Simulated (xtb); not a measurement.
xtb input:

```bash
xtb mol.xyz --gfnff --opt tight --chrg 0 --uhf 0
```
mol.xyz:
```
2

Ga    -0.00000000    -0.00000000    -0.05278277
H      0.00000000     0.00000000     1.63626580
```

Which total energy does the run end on?

-0.10425 Eh (GFN-FF).
